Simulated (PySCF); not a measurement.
Structure problem from calculated spectra and properties.

Formula: C4H4F2O.

| Quantity | Value |
| --- | --- |
| Couplings | largest of the computed one-bond spin–spin couplings (means over like bonds): 19F–13C -496.6, 19F–13C -324.2, 13C–1H +217.7, 13C–1H +151.9 (×3), 13C–13C +80.2, 17O–13C +35.3, 13C–13C +28.5, 17O–13C +21.2 Hz [B3LYP/pcJ-1, spin–dipole term left out for some pairs] |
| Valence photoelectron | vertical ionisation energy: 9.63 eV [ΔSCF wB97X-D/def2-SVPD] |
| UV, strongest line | among the 10 lowest singlet transitions: S2 at 7.36 eV (168 nm, f = 0.150) [TDDFT wB97X-D/def2-SVPD] |
| UV, first state | lowest singlet excitation: 6.62 eV (187 nm, f = 0.024) [TDDFT wB97X-D/def2-SVPD] |
| NMR, other nuclei | isotropic shieldings of nuclei other than C and H, by class: 263 (1 O), 315 (1 F), 345 (1 F) ppm [GIAO PBE0/pcSseg-1] |
| 13C NMR | chemical shifts (computed TMS as zero) by class: 116.1 (1 C), 112.5 (1 C), 74.5 (1 C), 58.1 (1 C) ppm [GIAO PBE0/pcSseg-1] |
| Triplet | lowest triplet excitation (Tamm–Dancoff): 5.22 eV [TDA wB97X-D/def2-SVPD] |
| 1H NMR | chemical shifts (computed TMS as zero) by class: 5.17 (1 H), 3.78 (3 H) ppm [GIAO PBE0/pcSseg-1] |
| Rotational structure | rotational constants A, B, C: 3.821, 1.981, 1.376 GHz [PBE0-D3(BJ)/def2-SVP] |
| Polarisability | 51.9 au [wB97X-D/def2-SVPD] |

Gas-phase values; electronic properties from PySCF, density fitting. Levels stand in brackets. The structure is a single PBE0-D3(BJ)/def2-SVP conformer in the gas phase; no vibrational or solvent corrections. NMR values are class means; diastereotopic atoms form classes of their own.

Question: Give a SMILES that accounts for the data.

Answer: Numbering: `[CH3:1][O:2][C:3]1=[C:4]([F:5])[C@@H:6]1[F:7]`. Its formula, C4H4F2O, gives 2 degrees of unsaturation: 1 ring and 1 π bond in the structure found. 4 carbons fall into 4 classes; from least to most shielded: vinylic C–F carbon [C4] (116.1 ppm), vinylic carbon bearing oxygen [C3] (112.5 ppm), sp3 C–F carbon [C6] (74.5 ppm), methoxy carbon [C1] (58.1 ppm). Hydrogen classes from least to most shielded: 1 H on an sp3 C–F carbon, C6 (5.17 ppm), 3 H on a methoxy carbon, C1 (3.78 ppm). The other shieldings belong to: 263 ppm, ether oxygen [O2]; 315 ppm, alkyl fluorine [F7]; 345 ppm, vinyl fluorine [F5]. The couplings run between: -496.6 Hz, vinyl fluorine [F5] and vinylic C–F carbon [C4]; -324.2 Hz, alkyl fluorine [F7] and sp3 C–F carbon [C6]; +217.7 Hz, sp3 C–F carbon [C6] and its hydrogen; +151.9 Hz, methoxy carbon [C1] and its hydrogen (with 2 like pairs); +80.2 Hz, vinylic carbon bearing oxygen [C3] and vinylic C–F carbon [C4]; +35.3 Hz, ether oxygen [O2] and vinylic carbon bearing oxygen [C3]; +28.5 Hz, vinylic C–F carbon [C4] and sp3 C–F carbon [C6]; +21.2 Hz, ether oxygen [O2] and methoxy carbon [C1]. The first electron is taken from the HOMO, whose largest Löwdin shares are 0.26 on the vinylic C–F carbon, 0.22 on the ether oxygen, 0.19 on the vinylic carbon bearing oxygen and 0.10 on the vinyl fluorine. The optimised geometry has point group C1 and is an asymmetric top. Structure: `O(C1[C@H](C=1F)F)C`. Computed isomers that give other values at the same levels: `C=COC=C(F)F` (static isotropic polarisability: 56.5 au); `COC(F)=C=CF` (rotational constant A: 4.078 GHz; this holds for the one conformer computed). The assignments are read from this structure; whether some other isomer fits the data as well wasn't checked. The mirror image fits equally.

Conformer computed: `[CH3:1][O:2][C:3]1=[C:4]([F:5])[C@@H:6]1[F:7]`: C1–O2–C3–C4 179°.

Wall time of the runs with 11 atoms in the input: PBE0/pcSseg-1 NMR shielding, 11 s; B3LYP/pcJ-1 indirect spin-spin coupling, 30 s; PBE0-D3(BJ)/def2-SVP geometry optimisation (2 runs), 46 to 51 s each; TDDFT wB97X-D/def2-SVPD (2 runs), 42 to 55 s each. They ran on one thread of Arm Neoverse V1 (where recorded). Each time covers all that its run computed. Some hosts were shared with other jobs, which can slow a run.
